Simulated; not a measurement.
Born–Oppenheimer molecular dynamics of C3H9AlBF (15 atoms, charge 0, multiplicity 1). It starts from a relaxed structure.

Computed with an electronic-structure code, RKS CAM-B3LYP/STO-3G.

```yaml
ensemble: NVE (velocity Verlet)
time_step: 0.25 fs
steps_asked: 500
starting_velocities_drawn_for: 700 K
seed: 801316
```

Frames 0.5 fs apart, positions in Å, forces in eV/Å.

Velocities at 67.5 fs (Å/ps):

```
C -1.00 -2.16 0.78
B 0.15 1.49 -7.52
C -5.29 -0.35 4.17
F 3.27 -1.56 1.58
Al 0.79 0.24 -2.59
C -4.79 -6.44 3.30
H -2.57 13.46 -20.08
H 16.80 41.90 -9.89
H -1.17 2.29 25.30
H 18.47 -13.63 29.23
H -36.22 -10.44 17.55
H 1.18 36.45 -5.07
H -5.26 8.79 -42.29
H 3.99 16.50 19.91
H 52.55 18.46 7.19
```

```xyz
15
Properties=species:S:1:pos:R:3:forces:R:3 time_fs=67.5 energy_less_start_eV=0.330 T=504
C -1.379 -1.609 -0.405 0.36 -0.05 0.17
B -0.089 -1.301 0.535 -0.96 -1.64 -1.56
C 0.066 -0.125 1.420 0.59 -1.03 0.30
F -1.072 0.565 1.718 -1.81 1.62 0.79
Al 1.250 0.756 0.156 0.12 0.73 -0.16
C 0.644 2.007 -1.121 0.52 0.11 0.16
H -1.375 -1.027 -1.349 -0.10 0.33 0.59
H -2.347 -1.474 0.115 0.41 0.32 -0.29
H -1.373 -2.639 -0.781 0.17 -0.19 0.35
H 0.817 -2.013 0.379 0.43 -0.05 0.02
H 0.723 -0.275 2.300 0.14 0.13 0.03
H 2.675 0.562 0.413 0.75 -0.16 0.04
H 0.778 3.045 -0.832 0.41 0.26 0.31
H -0.386 1.948 -1.379 -1.30 -0.43 -0.26
H 1.204 1.868 -2.035 0.29 0.04 -0.51
15
Properties=species:S:1:pos:R:3:forces:R:3 time_fs=68.0 energy_less_start_eV=0.343 T=496
C -1.379 -1.609 -0.405 0.66 0.51 -0.28
B -0.089 -1.301 0.531 -0.70 -1.75 -1.41
C 0.064 -0.126 1.422 0.67 -1.15 0.13
F -1.070 0.565 1.719 -2.02 1.74 0.79
Al 1.250 0.757 0.155 0.09 0.73 -0.02
C 0.642 2.004 -1.119 1.12 0.39 -0.20
H -1.377 -1.020 -1.358 -0.05 0.00 0.94
H -2.338 -1.452 0.109 0.14 0.26 -0.12
H -1.373 -2.638 -0.768 0.10 -0.39 0.23
H 0.827 -2.020 0.394 0.16 0.13 0.00
H 0.705 -0.280 2.309 0.28 0.10 0.07
H 2.677 0.580 0.411 0.78 -0.18 0.05
H 0.776 3.050 -0.852 0.41 0.18 0.48
H -0.386 1.956 -1.369 -1.49 -0.53 -0.49
H 1.231 1.878 -2.032 -0.17 -0.05 -0.17
15
Properties=species:S:1:pos:R:3:forces:R:3 time_fs=68.5 energy_less_start_eV=0.382 T=473
C -1.379 -1.611 -0.405 0.94 0.99 -0.65
B -0.089 -1.300 0.527 -0.42 -1.83 -1.23
C 0.061 -0.126 1.424 0.74 -1.27 -0.04
F -1.069 0.564 1.720 -2.20 1.85 0.78
Al 1.251 0.757 0.154 0.11 0.72 0.12
C 0.640 2.001 -1.117 1.55 0.69 -0.58
H -1.378 -1.013 -1.365 0.01 -0.28 1.19
H -2.329 -1.430 0.104 -0.12 0.20 0.06
H -1.373 -2.638 -0.755 0.02 -0.56 0.11
H 0.837 -2.027 0.408 -0.10 0.30 -0.04
H 0.688 -0.285 2.318 0.41 0.07 0.09
H 2.680 0.598 0.409 0.77 -0.19 0.05
H 0.775 3.055 -0.872 0.40 0.07 0.64
H -0.389 1.963 -1.361 -1.50 -0.61 -0.65
H 1.257 1.887 -2.030 -0.62 -0.15 0.14
15
Properties=species:S:1:pos:R:3:forces:R:3 time_fs=69.0 energy_less_start_eV=0.437 T=440
C -1.380 -1.611 -0.404 1.19 1.35 -0.94
B -0.089 -1.301 0.523 -0.15 -1.89 -1.03
C 0.059 -0.127 1.426 0.81 -1.39 -0.18
F -1.068 0.564 1.721 -2.35 1.94 0.77
Al 1.251 0.757 0.152 0.18 0.70 0.27
C 0.638 1.998 -1.116 1.76 1.01 -0.94
H -1.379 -1.006 -1.369 0.07 -0.51 1.35
H -2.320 -1.408 0.098 -0.36 0.15 0.22
H -1.373 -2.639 -0.741 -0.06 -0.67 0.02
H 0.847 -2.032 0.423 -0.34 0.46 -0.08
H 0.671 -0.289 2.328 0.52 0.04 0.09
H 2.685 0.615 0.406 0.70 -0.20 0.04
H 0.775 3.060 -0.890 0.37 -0.07 0.77
H -0.396 1.968 -1.354 -1.31 -0.67 -0.76
H 1.281 1.895 -2.027 -1.03 -0.26 0.40
15
Properties=species:S:1:pos:R:3:forces:R:3 time_fs=69.5 energy_less_start_eV=0.497 T=405
C -1.379 -1.612 -0.404 1.37 1.59 -1.11
B -0.090 -1.301 0.518 0.09 -1.90 -0.80
C 0.057 -0.128 1.428 0.86 -1.49 -0.29
F -1.067 0.564 1.722 -2.46 2.01 0.74
Al 1.252 0.757 0.151 0.29 0.67 0.42
C 0.636 1.995 -1.114 1.75 1.31 -1.25
H -1.381 -1.001 -1.370 0.13 -0.68 1.39
H -2.312 -1.385 0.094 -0.53 0.09 0.35
H -1.374 -2.642 -0.727 -0.14 -0.70 -0.06
H 0.856 -2.037 0.437 -0.55 0.58 -0.14
H 0.656 -0.294 2.337 0.60 0.02 0.07
H 2.692 0.632 0.404 0.58 -0.21 0.03
H 0.775 3.066 -0.906 0.33 -0.23 0.89
H -0.406 1.971 -1.349 -0.96 -0.70 -0.80
H 1.304 1.904 -2.023 -1.37 -0.36 0.57
15
Properties=species:S:1:pos:R:3:forces:R:3 time_fs=70.0 energy_less_start_eV=0.554 T=371
C -1.379 -1.612 -0.404 1.45 1.68 -1.16
B -0.090 -1.302 0.513 0.30 -1.86 -0.55
C 0.055 -0.129 1.430 0.91 -1.57 -0.37
F -1.067 0.564 1.723 -2.54 2.06 0.71
Al 1.252 0.758 0.150 0.44 0.64 0.57
C 0.635 1.993 -1.113 1.56 1.60 -1.51
H -1.382 -0.998 -1.368 0.18 -0.78 1.31
H -2.306 -1.362 0.089 -0.62 0.01 0.44
H -1.374 -2.647 -0.713 -0.22 -0.65 -0.11
H 0.864 -2.040 0.451 -0.71 0.66 -0.21
H 0.643 -0.298 2.347 0.66 0.00 0.02
H 2.700 0.648 0.402 0.43 -0.21 0.01
H 0.777 3.070 -0.920 0.27 -0.37 0.99
H -0.418 1.973 -1.346 -0.48 -0.71 -0.80
H 1.322 1.911 -2.018 -1.62 -0.47 0.65
15
Properties=species:S:1:pos:R:3:forces:R:3 time_fs=70.5 energy_less_start_eV=0.603 T=342
C -1.378 -1.612 -0.405 1.43 1.63 -1.08
B -0.090 -1.304 0.508 0.47 -1.78 -0.28
C 0.053 -0.131 1.432 0.94 -1.64 -0.42
F -1.067 0.565 1.725 -2.57 2.08 0.67
Al 1.253 0.758 0.149 0.61 0.60 0.71
C 0.635 1.990 -1.113 1.23 1.84 -1.69
H -1.382 -0.996 -1.362 0.23 -0.81 1.13
H -2.300 -1.339 0.087 -0.62 -0.09 0.49
H -1.375 -2.653 -0.700 -0.30 -0.52 -0.14
H 0.870 -2.042 0.465 -0.82 0.70 -0.28
H 0.631 -0.303 2.356 0.69 -0.02 -0.06
H 2.709 0.663 0.400 0.25 -0.21 -0.02
H 0.779 3.074 -0.932 0.21 -0.50 1.08
H -0.431 1.973 -1.345 0.04 -0.71 -0.76
H 1.337 1.917 -2.011 -1.79 -0.57 0.65
15
Properties=species:S:1:pos:R:3:forces:R:3 time_fs=71.0 energy_less_start_eV=0.641 T=319
C -1.377 -1.611 -0.406 1.31 1.47 -0.86
B -0.090 -1.306 0.503 0.59 -1.65 -0.01
C 0.051 -0.133 1.434 0.96 -1.69 -0.45
F -1.067 0.566 1.726 -2.56 2.07 0.62
Al 1.253 0.759 0.148 0.78 0.57 0.85
C 0.634 1.989 -1.112 0.84 2.02 -1.78
H -1.382 -0.996 -1.354 0.28 -0.77 0.84
H -2.296 -1.316 0.085 -0.52 -0.20 0.48
H -1.377 -2.660 -0.686 -0.37 -0.32 -0.14
H 0.874 -2.042 0.477 -0.88 0.70 -0.35
H 0.621 -0.307 2.366 0.69 -0.02 -0.17
H 2.719 0.679 0.398 0.06 -0.22 -0.04
H 0.781 3.076 -0.941 0.13 -0.59 1.15
H -0.444 1.971 -1.345 0.55 -0.69 -0.70
H 1.348 1.922 -2.002 -1.86 -0.66 0.56
15
Properties=species:S:1:pos:R:3:forces:R:3 time_fs=71.5 energy_less_start_eV=0.670 T=302
C -1.376 -1.611 -0.406 1.10 1.21 -0.53
B -0.090 -1.308 0.498 0.65 -1.48 0.26
C 0.050 -0.135 1.436 0.95 -1.72 -0.44
F -1.068 0.567 1.728 -2.51 2.03 0.57
Al 1.254 0.759 0.147 0.94 0.54 0.98
C 0.634 1.987 -1.112 0.42 2.12 -1.78
H -1.382 -0.998 -1.344 0.32 -0.66 0.45
H -2.294 -1.294 0.084 -0.35 -0.34 0.44
H -1.380 -2.669 -0.673 -0.43 -0.07 -0.14
H 0.876 -2.041 0.489 -0.87 0.65 -0.42
H 0.612 -0.312 2.375 0.68 -0.03 -0.28
H 2.729 0.693 0.396 -0.12 -0.23 -0.06
H 0.784 3.077 -0.947 0.06 -0.64 1.20
H -0.456 1.968 -1.347 1.01 -0.66 -0.64
H 1.355 1.925 -1.993 -1.84 -0.73 0.39
15
Properties=species:S:1:pos:R:3:forces:R:3 time_fs=72.0 energy_less_start_eV=0.691 T=290
C -1.375 -1.610 -0.407 0.85 0.88 -0.09
B -0.090 -1.311 0.493 0.66 -1.26 0.52
C 0.049 -0.138 1.437 0.92 -1.72 -0.43
F -1.069 0.568 1.729 -2.42 1.96 0.52
Al 1.255 0.760 0.146 1.08 0.52 1.09
C 0.633 1.986 -1.112 0.00 2.15 -1.67
H -1.380 -1.002 -1.333 0.35 -0.49 -0.01
H -2.292 -1.273 0.085 -0.14 -0.49 0.37
H -1.384 -2.677 -0.661 -0.47 0.20 -0.13
H 0.875 -2.038 0.500 -0.82 0.56 -0.49
H 0.605 -0.317 2.383 0.65 -0.02 -0.40
H 2.739 0.707 0.393 -0.30 -0.24 -0.08
H 0.788 3.077 -0.951 -0.01 -0.65 1.23
H -0.466 1.963 -1.351 1.37 -0.61 -0.57
H 1.356 1.927 -1.982 -1.72 -0.79 0.15
15
Properties=species:S:1:pos:R:3:forces:R:3 time_fs=72.5 energy_less_start_eV=0.704 T=281
C -1.373 -1.608 -0.408 0.57 0.52 0.42
B -0.090 -1.314 0.488 0.62 -1.01 0.77
C 0.048 -0.141 1.439 0.86 -1.69 -0.41
F -1.070 0.570 1.731 -2.29 1.87 0.46
Al 1.255 0.761 0.145 1.20 0.50 1.19
C 0.633 1.986 -1.113 -0.40 2.10 -1.48
H -1.378 -1.007 -1.322 0.37 -0.27 -0.52
H -2.291 -1.252 0.086 0.08 -0.63 0.28
H -1.389 -2.685 -0.649 -0.50 0.45 -0.13
H 0.873 -2.033 0.510 -0.70 0.43 -0.55
H 0.599 -0.321 2.391 0.61 -0.02 -0.51
H 2.748 0.721 0.391 -0.46 -0.25 -0.10
H 0.791 3.075 -0.951 -0.07 -0.61 1.25
H -0.472 1.956 -1.356 1.62 -0.55 -0.50
H 1.354 1.926 -1.971 -1.52 -0.83 -0.15
15
Properties=species:S:1:pos:R:3:forces:R:3 time_fs=73.0 energy_less_start_eV=0.711 T=277
C -1.371 -1.607 -0.409 0.29 0.17 0.93
B -0.089 -1.317 0.483 0.54 -0.73 1.01
C 0.047 -0.144 1.440 0.78 -1.63 -0.40
F -1.071 0.572 1.732 -2.12 1.76 0.39
Al 1.256 0.761 0.144 1.27 0.48 1.26
C 0.633 1.985 -1.114 -0.74 1.98 -1.20
H -1.375 -1.012 -1.312 0.38 -0.05 -1.02
H -2.289 -1.233 0.088 0.30 -0.76 0.18
H -1.395 -2.692 -0.637 -0.52 0.68 -0.13
H 0.870 -2.028 0.519 -0.53 0.26 -0.61
H 0.595 -0.326 2.397 0.57 -0.01 -0.60
H 2.756 0.734 0.388 -0.59 -0.26 -0.11
H 0.794 3.071 -0.949 -0.12 -0.53 1.24
H -0.474 1.949 -1.363 1.74 -0.48 -0.44
H 1.349 1.924 -1.961 -1.25 -0.85 -0.50
```

Of the whole run (125 fs, mean temperature of the second half 370 K): The conserved energy stayed within 0.074 meV per atom of its start (net change 0.022 meV per atom), so the integration is sound. The temperature averaged 0.53 of the 700 K drawn at the start: a run that starts near a minimum puts about half its kinetic energy into the potential. A run of 0.12 ps of so small a system gives no equilibrium averages. Limits of this set-up: minimal basis.

Time of the run: 24 min on 1 thread of Arm Neoverse V1, on a shared host, peak memory 0.1 GiB.
